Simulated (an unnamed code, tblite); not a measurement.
Species of one formula, C12H24Br3CrO3 (quartet), each relaxed with PBE-D4/def2-SVP in the unnamed code.

The xTB rows come from tblite. Correlated methods freeze 47 core orbitals; core or outer-core shells of Br, Cr are correlated, in sets that lack core-valence functions. Single mean-field runs in def2-SVP, def2-TZVP are fitted with def2-universal-jkfit.

Other spin states weren't relaxed.

A: mer-CrBr3(THF)3 (C₁₂H₂₄Br₃CrO₃)

B: fac-CrBr3(THF)3 (C₁₂H₂₄Br₃CrO₃)

Problem. Estimate their order by electronic energy at PBE0-D4/def2-TZVP, counted from the lowest.

Solution. A (0.00) < B (0.16), in eV.

Problem. Do the other levels pick the same lowest one?

Solution. Not RPA@PBE/def2-SVP. Energies above each level's lowest (eV):

| level | A | B |
| --- | --- | --- |
| GFN1-xTB | 0.00 | 0.00 |
| GFN2-xTB | 0.00 | 0.04 |
| HF/STO-3G | 0.00 | 0.55 |
| HF/def2-SVP | 0.00 | 0.39 |
| PBE-D4/def2-SVP | 0.00 | 0.04 |
| PBE-D4/def2-TZVP | 0.00 | 0.07 |
| r2SCAN-D4/def2-TZVP | 0.00 | 0.10 |
| PBE0-D4/def2-SVP | 0.00 | 0.12 |
| PBE0-D4/def2-TZVP | 0.00 | 0.16 |
| BHLYP-D4/def2-TZVP | 0.00 | 0.24 |
| RPA@PBE/def2-SVP | 0.00 | 0.00 |
| MP2/def2-SVP | 0.00 | 0.12 |
Point groups (tolerance 0.1 Å): A not assigned, B C3. A and B have the same bonds, so they are conformers or stereoisomers.

Hardware: 22 runs behind this (inputs of 43 atoms) needed 1 to 2 threads of AMD EPYC 7R13, plus one NVIDIA H100 GPU for 18 of the runs. The unnamed code was a development build.
